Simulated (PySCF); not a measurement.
PySCF job for C₈H₆N₂O, SMILES c1coc(-c2cncnc2)c1, CAM-B3LYP/def2-SVP. The structure is a stationary point at B3LYP-D3(BJ)/def2-SVP. One conformer was computed; it need not be the lowest.

```python
import numpy as np
from pyscf import gto, scf, dft, lo
from pyscf.data import radii
from pyscf.prop.polarizability import rks as pol

mol = gto.M(
    atom='''
    C    -0.58920502   -3.19554524    0.00000000
    C     0.76420045   -3.00113546   -0.00000000
    O     1.04818473   -1.67614965   -0.00000000
    C    -0.13345034   -0.99255282    0.00000000
    C    -0.06379449    0.45823392    0.00000000
    C     1.15936482    1.15465638   -0.00000000
    N     1.22330714    2.48444494    0.00000000
    C     0.06333532    3.14346031    0.00000000
    N    -1.15527461    2.59573266   -0.00000000
    C    -1.21464645    1.26781814   -0.00000000
    C    -1.17586603   -1.89073773   -0.00000000
    H    -1.10751877   -4.15154555   -0.00000000
    H     1.61710934   -3.67414736    0.00000000
    H     2.10487440    0.60318753   -0.00000000
    H     0.11394413    4.23849246   -0.00000000
    H    -2.21375246    0.81666263    0.00000000
    H    -2.23599179   -1.64988061    0.00000000
    ''',
    basis='def2-SVP',
    charge=0,
    spin=0,
    symmetry=True,
    max_memory=1600,
    verbose=4,
)
mf = dft.RKS(mol, xc='cam-b3lyp').density_fit(auxbasis='def2-universal-jkfit')
mf.grids.level = 3
mf.conv_tol = 1e-10
mf.max_cycle = 100
mf.kernel()
mf.analyze()

dm = mf.make_rdm1()
dma, dmb = (dm[0], dm[1]) if dm.ndim == 3 else (dm / 2, dm / 2)
S, Zs, sl = mol.intor('int1e_ovlp'), mol.atom_charges(), mol.aoslice_by_atom()[:, 2:]
def atom_sum(d, blocks=sl):
    return np.array([d[p0:p1].sum() for p0, p1 in blocks])
pop = {'Mulliken': (atom_sum(np.diag(dma @ S)), atom_sum(np.diag(dmb @ S)))}
for name, c in (('lowdin', lo.orth_ao(mol, 'lowdin', pre_orth_ao=None)), ('meta_lowdin', lo.orth_ao(mol, 'meta_lowdin'))):
    c = S @ c
    pop[name] = (atom_sum(np.diag(c.T @ dma @ c)), atom_sum(np.diag(c.T @ dmb @ c)))
orbo = mf.mo_coeff[:, mf.mo_occ > 0]
c = S @ lo.vec_lowdin(lo.iao.iao(mol, orbo), S)
ref = lo.iao.reference_mol(mol).aoslice_by_atom()[:, 2:]
pop['IAO'] = (atom_sum(np.diag(c.T @ dma @ c), ref), atom_sum(np.diag(c.T @ dmb @ c), ref))
for name, (a, b) in pop.items():
    print(name, 'charges', (Zs - a - b).round(4), 'spin', (a - b).round(4))
PS, RS = (dma + dmb) @ S, (dma - dmb) @ S
mayer = np.array([[(PS[a:b, c:d] * PS[c:d, a:b].T + RS[a:b, c:d] * RS[c:d, a:b].T).sum() for c, d in sl] for a, b in sl])
c = S @ lo.orth_ao(mol, 'lowdin', pre_orth_ao=None)
wa, wb = c.T @ dma @ c, c.T @ dmb @ c
wiberg = np.array([[2 * (wa[a:b, e:f]**2 + wb[a:b, e:f]**2).sum() for e, f in sl] for a, b in sl])
for i in range(mol.natm):
    for j in range(i):
        if max(mayer[i, j], wiberg[i, j]) > 0.1:
            print(f'bond order {mol.atom_symbol(j)}{j + 1}-{mol.atom_symbol(i)}{i + 1}: Mayer {mayer[i, j]:.3f}, Wiberg (Lowdin) {wiberg[i, j]:.3f}')
# multipoles about the centre of nuclear charge
Zn = np.array([gto.charge(mol.atom_pure_symbol(i)) for i in range(mol.natm)])
O = Zn @ mol.atom_coords() / Zn.sum()
R = mol.atom_coords() - O
with mol.with_common_orig(O):
    r, rr = mol.intor('int1e_r'), mol.intor('int1e_rr').reshape(3, 3, mol.nao, mol.nao)
dip = (Zs @ R - np.einsum('xij,ij->x', r, dma + dmb)) * 2.541746473
q2 = np.einsum('a,ax,ay->xy', Zs, R, R) - np.einsum('xyij,ij->xy', rr, dma + dmb)
quad = (1.5 * q2 - 0.5 * np.trace(q2) * np.eye(3)) * 1.3450342
print('dipole / D', dip.round(4), 'traceless quadrupole (Buckingham) / D A', quad.round(4))
# charges fitted to the electrostatic potential on shells of 1.4 to 2.0 van der Waals radii
rv = radii.VDW[Zn]
leb = dft.LebedevGrid.MakeAngularGrid(50)[:, :3]
pts = np.vstack([p for s in (1.4, 1.6, 1.8, 2.0) for i in range(mol.natm) for p in [mol.atom_coord(i) + s * rv[i] * leb]
                 for p in [p[(np.linalg.norm(p[:, None] - mol.atom_coords(), axis=2) >= s * rv - 1e-6).all(1)]]])
A = 1 / np.linalg.norm(pts[:, None] - mol.atom_coords(), axis=2)
V = A @ Zs - np.hstack([np.einsum('gij,ij->g', mol.intor('int1e_grids', grids=p), dma + dmb) for p in np.array_split(pts, 40)])
n = mol.natm
esp = np.linalg.solve(np.block([[A.T @ A, np.ones((n, 1))], [np.ones((1, n)), np.zeros((1, 1))]]), np.r_[A.T @ V, mol.charge])[:n]
print('ESP charges', esp.round(4))
p = pol.Polarizability(mf)
p.max_cycle_cphf = 60
try:
    alpha = p.polarizability()
except RuntimeError as err:
    print('polarisability failed:', err)
```

It prints:

```
PySCF version 2.14.0

[INPUT] verbose = 4
[INPUT] num. atoms = 17
[INPUT] num. electrons = 76
[INPUT] charge = 0
[INPUT] spin (= nelec alpha-beta = 2S) = 0
[INPUT] symmetry True subgroup None
[INPUT] Mole.unit = angstrom
[INPUT] Symbol           X                Y                Z      unit          X                Y                Z       unit  Magmom
[INPUT]  1 C     -0.589205020000  -3.195545240000   0.000000000000 AA   -1.113436119019  -6.038705322258   0.000000000000 Bohr   0.0
[INPUT]  2 C      0.764200450000  -3.001135460000   0.000000000000 AA    1.444129554769  -5.671324082121   0.000000000000 Bohr   0.0
[INPUT]  3 O      1.048184730000  -1.676149650000   0.000000000000 AA    1.980782067651  -3.167463782286   0.000000000000 Bohr   0.0
[INPUT]  4 C     -0.133450340000  -0.992552820000   0.000000000000 AA   -0.252184593830  -1.875652993965   0.000000000000 Bohr   0.0
[INPUT]  5 C     -0.063794490000   0.458233920000   0.000000000000 AA   -0.120554114356   0.865936609786   0.000000000000 Bohr   0.0
[INPUT]  6 C      1.159364820000   1.154656380000   0.000000000000 AA    2.190881988256   2.181984326182   0.000000000000 Bohr   0.0
[INPUT]  7 N      1.223307140000   2.484444940000   0.000000000000 AA    2.311715460825   4.694920508161   0.000000000000 Bohr   0.0
[INPUT]  8 C      0.063335320000   3.143460310000   0.000000000000 AA    0.119686408812   5.940279069340   0.000000000000 Bohr   0.0
[INPUT]  9 N     -1.155274610000   2.595732660000   0.000000000000 AA   -2.183152611564   4.905223819989   0.000000000000 Bohr   0.0
[INPUT] 10 C     -1.214646450000   1.267818140000   0.000000000000 AA   -2.295349128675   2.395829060355   0.000000000000 Bohr   0.0
[INPUT] 11 C     -1.175866030000  -1.890737730000   0.000000000000 AA   -2.222064755880  -3.572976483082   0.000000000000 Bohr   0.0
[INPUT] 12 H     -1.107518770000  -4.151545550000   0.000000000000 AA   -2.092907153115  -7.845284083157   0.000000000000 Bohr   0.0
[...]
MO #161 (A' #116), energy= 2.63746686723665 occ= 0
MO #162 (A" #46), energy= 2.65264847285952 occ= 0
MO #163 (A' #117), energy= 2.67512055739135 occ= 0
MO #164 (A' #118), energy= 2.7229045585671 occ= 0
MO #165 (A" #47), energy= 2.73187243929604 occ= 0
MO #166 (A' #119), energy= 2.74912210694303 occ= 0
MO #167 (A' #120), energy= 2.7541182535151 occ= 0
MO #168 (A' #121), energy= 2.81309184035944 occ= 0
MO #169 (A' #122), energy= 2.94786316512013 occ= 0
MO #170 (A" #48), energy= 2.95097415355125 occ= 0
MO #171 (A" #49), energy= 2.96893761555981 occ= 0
MO #172 (A" #50), energy= 3.01859987596744 occ= 0
MO #173 (A' #123), energy= 3.02300342114709 occ= 0
MO #174 (A' #124), energy= 3.06132636906509 occ= 0
MO #175 (A' #125), energy= 3.0903993501267 occ= 0
MO #176 (A' #126), energy= 3.11923875608441 occ= 0
MO #177 (A' #127), energy= 3.18936097261512 occ= 0
MO #178 (A' #128), energy= 3.22624279004808 occ= 0
MO #179 (A' #129), energy= 3.23766330107272 occ= 0
MO #180 (A' #130), energy= 3.42581953810598 occ= 0
MO #181 (A' #131), energy= 3.46545399228483 occ= 0
MO #182 (A' #132), energy= 3.53173059609983 occ= 0
MO #183 (A' #133), energy= 3.67593286475734 occ= 0
MO #184 (A' #134), energy= 3.72637037113385 occ= 0
 ** Mulliken pop on meta-lowdin orthogonal AOs  **
 ** Mulliken pop  **
pop of  0 C 1s            1.99986
pop of  0 C 2s            0.96299
pop of  0 C 3s            0.00498
pop of  0 C 2px           1.03850
pop of  0 C 2py           1.06800
pop of  0 C 2pz           1.06129
pop of  0 C 3px           0.00790
pop of  0 C 3py           0.00643
pop of  0 C 3pz           0.00172
pop of  0 C 3dxy          0.00099
pop of  0 C 3dyz          0.00063
pop of  0 C 3dz^2         0.00141
pop of  0 C 3dxz          0.00082
pop of  0 C 3dx2-y2       0.00161
pop of  1 C 1s            1.99985
pop of  1 C 2s            0.95840
pop of  1 C 3s            0.00645
pop of  1 C 2px           1.07359
pop of  1 C 2py           0.79834
pop of  1 C 2pz           1.07057
pop of  1 C 3px           0.01080
pop of  1 C 3py           0.01148
pop of  1 C 3pz           0.00257
pop of  1 C 3dxy          0.00209
pop of  1 C 3dyz          0.00141
pop of  1 C 3dz^2         0.00157
pop of  1 C 3dxz          0.00096
pop of  1 C 3dx2-y2       0.00311
pop of  2 O 1s            1.99992
pop of  2 O 2s            1.56361
pop of  2 O 3s            0.00400
pop of  2 O 2px           1.62637
pop of  2 O 2py           1.35633
pop of  2 O 2pz           1.68378
pop of  2 O 3px           0.00309
pop of  2 O 3py           0.00624
pop of  2 O 3pz           0.00130
pop of  2 O 3dxy          0.00181
pop of  2 O 3dyz          0.00070
pop of  2 O 3dz^2         0.00176
pop of  2 O 3dxz          0.00125
pop of  2 O 3dx2-y2       0.00200
pop of  3 C 1s            1.99984
pop of  3 C 2s            0.91539
pop of  3 C 3s            0.00746
pop of  3 C 2px           0.83389
pop of  3 C 2py           0.98023
pop of  3 C 2pz           1.07648
pop of  3 C 3px           0.01083
pop of  3 C 3py           0.00557
pop of  3 C 3pz           0.00224
pop of  3 C 3dxy          0.00262
pop of  3 C 3dyz          0.00103
pop of  3 C 3dz^2         0.00161
pop of  3 C 3dxz          0.00169
pop of  3 C 3dx2-y2       0.00207
pop of  4 C 1s            1.99985
pop of  4 C 2s            0.93196
pop of  4 C 3s            0.00585
pop of  4 C 2px           1.05339
pop of  4 C 2py           1.02266
pop of  4 C 2pz           1.00933
pop of  4 C 3px           0.00684
pop of  4 C 3py           0.00547
pop of  4 C 3pz           0.00127
pop of  4 C 3dxy          0.00119
pop of  4 C 3dyz          0.00097
pop of  4 C 3dz^2         0.00134
pop of  4 C 3dxz          0.00037
pop of  4 C 3dx2-y2       0.00122
pop of  5 C 1s            1.99985
pop of  5 C 2s            0.96061
pop of  5 C 3s            0.00645
pop of  5 C 2px           1.07904
pop of  5 C 2py           0.96094
pop of  5 C 2pz           0.92122
pop of  5 C 3px           0.00915
pop of  5 C 3py           0.01238
pop of  5 C 3pz           0.00106
pop of  5 C 3dxy          0.00293
pop of  5 C 3dyz          0.00123
pop of  5 C 3dz^2         0.00129
pop of  5 C 3dxz          0.00056
pop of  5 C 3dx2-y2       0.00204
pop of  6 N 1s            1.99989
pop of  6 N 2s            1.36637
pop of  6 N 3s            0.01004
pop of  6 N 2px           1.51629
pop of  6 N 2py           1.22871
pop of  6 N 2pz           1.11079
pop of  6 N 3px           0.00738
pop of  6 N 3py           0.00880
pop of  6 N 3pz           0.00090
pop of  6 N 3dxy          0.00190
pop of  6 N 3dyz          0.00069
pop of  6 N 3dz^2         0.00218
pop of  6 N 3dxz          0.00138
pop of  6 N 3dx2-y2       0.00293
pop of  7 C 1s            1.99985
pop of  7 C 2s            0.94772
pop of  7 C 3s            0.00747
pop of  7 C 2px           0.88989
pop of  7 C 2py           1.06631
pop of  7 C 2pz           0.92471
pop of  7 C 3px           0.02277
pop of  7 C 3py           0.00727
pop of  7 C 3pz           0.00092
pop of  7 C 3dxy          0.00360
pop of  7 C 3dyz          0.00078
pop of  7 C 3dz^2         0.00126
pop of  7 C 3dxz          0.00159
pop of  7 C 3dx2-y2       0.00373
pop of  8 N 1s            1.99989
pop of  8 N 2s            1.36622
pop of  8 N 3s            0.01008
pop of  8 N 2px           1.47302
pop of  8 N 2py           1.27150
pop of  8 N 2pz           1.11308
pop of  8 N 3px           0.00762
pop of  8 N 3py           0.00858
pop of  8 N 3pz           0.00093
pop of  8 N 3dxy          0.00154
pop of  8 N 3dyz          0.00082
pop of  8 N 3dz^2         0.00218
pop of  8 N 3dxz          0.00124
pop of  8 N 3dx2-y2       0.00327
pop of  9 C 1s            1.99985
pop of  9 C 2s            0.95772
pop of  9 C 3s            0.00648
pop of  9 C 2px           1.07887
pop of  9 C 2py           0.95625
pop of  9 C 2pz           0.92744
pop of  9 C 3px           0.00857
pop of  9 C 3py           0.01217
pop of  9 C 3pz           0.00078
pop of  9 C 3dxy          0.00298
pop of  9 C 3dyz          0.00127
pop of  9 C 3dz^2         0.00130
pop of  9 C 3dxz          0.00053
pop of  9 C 3dx2-y2       0.00196
pop of  10 C 1s           1.99985
pop of  10 C 2s           0.96456
pop of  10 C 3s           0.00499
pop of  10 C 2px          1.08779
pop of  10 C 2py          1.01884
pop of  10 C 2pz          1.06297
pop of  10 C 3px          0.00665
pop of  10 C 3py          0.00682
pop of  10 C 3pz          0.00225
pop of  10 C 3dxy         0.00162
pop of  10 C 3dyz         0.00073
pop of  10 C 3dz^2        0.00139
pop of  10 C 3dxz         0.00069
pop of  10 C 3dx2-y2      0.00091
pop of  11 H 1s           0.87000
pop of  11 H 2s           0.00781
pop of  11 H 2px          0.00034
pop of  11 H 2py          0.00103
pop of  11 H 2pz          0.00022
pop of  12 H 1s           0.86106
pop of  12 H 2s           0.00965
pop of  12 H 2px          0.00097
pop of  12 H 2py          0.00070
pop of  12 H 2pz          0.00030
pop of  13 H 1s           0.86923
pop of  13 H 2s           0.01033
pop of  13 H 2px          0.00128
pop of  13 H 2py          0.00058
pop of  13 H 2pz          0.00009
pop of  14 H 1s           0.87553
pop of  14 H 2s           0.00978
pop of  14 H 2px          0.00056
pop of  14 H 2py          0.00148
pop of  14 H 2pz          0.00010
pop of  15 H 1s           0.88226
pop of  15 H 2s           0.00834
pop of  15 H 2px          0.00138
pop of  15 H 2py          0.00032
pop of  15 H 2pz          0.00010
pop of  16 H 1s           0.87333
pop of  16 H 2s           0.00737
pop of  16 H 2px          0.00128
pop of  16 H 2py          0.00011
pop of  16 H 2pz          0.00024
 [note: PySCF takes these on meta-Lowdin orbitals]
 ** Mulliken atomic charges  **
charge of    0C =     -0.15714
charge of    1C =      0.05879
charge of    2O =     -0.25215
charge of    3C =      0.15904
charge of    4C =     -0.04172
charge of    5C =      0.04127
charge of    6N =     -0.25826
charge of    7C =      0.12211
charge of    8N =     -0.25998
charge of    9C =      0.04385
charge of   10C =     -0.16005
charge of   11H =      0.12060
charge of   12H =      0.12732
charge of   13H =      0.11850
charge of   14H =      0.11255
charge of   15H =      0.10760
charge of   16H =      0.11767
Dipole moment(X, Y, Z, Debye): -0.58382, -3.07504,  0.00000
Mulliken charges [-0.0102  0.1338 -0.2137  0.156  -0.0055  0.0368 -0.1023  0.0639 -0.1051
  0.0224 -0.072   0.0084  0.0236  0.0232  0.0294  0.0106  0.0007] spin [0. 0. 0. 0. 0. 0. 0. 0. 0. 0. 0. 0. 0. 0. 0. 0. 0.]
lowdin charges [-0.073   0.0412  0.0023  0.0244 -0.077   0.0517 -0.0877  0.0448 -0.0889
  0.0501 -0.0651  0.0361  0.0286  0.0298  0.0223  0.0268  0.0336] spin [0. 0. 0. 0. 0. 0. 0. 0. 0. 0. 0. 0. 0. 0. 0. 0. 0.]
meta_lowdin charges [-0.1571  0.0588 -0.2522  0.159  -0.0417  0.0413 -0.2583  0.1221 -0.26
  0.0439 -0.16    0.1206  0.1273  0.1185  0.1125  0.1076  0.1177] spin [0. 0. 0. 0. 0. 0. 0. 0. 0. 0. 0. 0. 0. 0. 0. 0. 0.]
IAO charges [-0.2004  0.0259 -0.241   0.1578 -0.0618  0.0216 -0.2845  0.1174 -0.2862
  0.025  -0.2     0.1574  0.1644  0.157   0.1508  0.1434  0.1531] spin [0. 0. 0. 0. 0. 0. 0. 0. 0. 0. 0. 0. 0. 0. 0. 0. 0.]
bond order C1-C2: Mayer 1.566, Wiberg (Lowdin) 1.667
bond order C1-O3: Mayer 0.050, Wiberg (Lowdin) 0.129
bond order C2-O3: Mayer 1.129, Wiberg (Lowdin) 1.301
bond order C1-C4: Mayer 0.019, Wiberg (Lowdin) 0.113
bond order C2-C4: Mayer 0.100, Wiberg (Lowdin) 0.186
bond order O3-C4: Mayer 1.157, Wiberg (Lowdin) 1.257
bond order C4-C5: Mayer 1.021, Wiberg (Lowdin) 1.108
bond order C5-C6: Mayer 1.341, Wiberg (Lowdin) 1.384
bond order C6-N7: Mayer 1.545, Wiberg (Lowdin) 1.619
bond order C5-C8: Mayer 0.090, Wiberg (Lowdin) 0.117
bond order C6-C8: Mayer 0.008, Wiberg (Lowdin) 0.106
bond order N7-C8: Mayer 1.503, Wiberg (Lowdin) 1.615
bond order C6-N9: Mayer 0.080, Wiberg (Lowdin) 0.108
bond order C8-N9: Mayer 1.490, Wiberg (Lowdin) 1.603
bond order C5-C10: Mayer 1.351, Wiberg (Lowdin) 1.384
bond order N7-C10: Mayer 0.082, Wiberg (Lowdin) 0.109
bond order C8-C10: Mayer 0.008, Wiberg (Lowdin) 0.105
bond order N9-C10: Mayer 1.568, Wiberg (Lowdin) 1.629
bond order C1-C11: Mayer 1.215, Wiberg (Lowdin) 1.284
bond order C2-C11: Mayer -0.007, Wiberg (Lowdin) 0.109
bond order O3-C11: Mayer 0.038, Wiberg (Lowdin) 0.125
bond order C4-C11: Mayer 1.565, Wiberg (Lowdin) 1.581
bond order C1-H12: Mayer 0.995, Wiberg (Lowdin) 0.942
bond order C2-H13: Mayer 1.001, Wiberg (Lowdin) 0.959
bond order C6-H14: Mayer 0.984, Wiberg (Lowdin) 0.934
bond order C8-H15: Mayer 0.974, Wiberg (Lowdin) 0.945
bond order C10-H16: Mayer 0.984, Wiberg (Lowdin) 0.934
bond order C11-H17: Mayer 0.997, Wiberg (Lowdin) 0.940
dipole / D [-0.5838 -3.075   0.    ] traceless quadrupole (Buckingham) / D A [[ 0.2217 -0.2781  0.    ]
 [-0.2781  3.4745  0.    ]
 [ 0.      0.     -3.6963]]
ESP charges [-0.1552 -0.1242 -0.1531  0.4603 -0.8465  0.8176 -0.8462  0.8256 -0.82
  0.7221 -0.3431  0.1628  0.1821 -0.0427 -0.0222 -0.0089  0.1916]
Isotropic polarizability 97.3367104606
Polarizability anisotropy 96.8400588103
```

The calculation finished and met its thresholds.

Cost: around 4 core-minutes (rough).
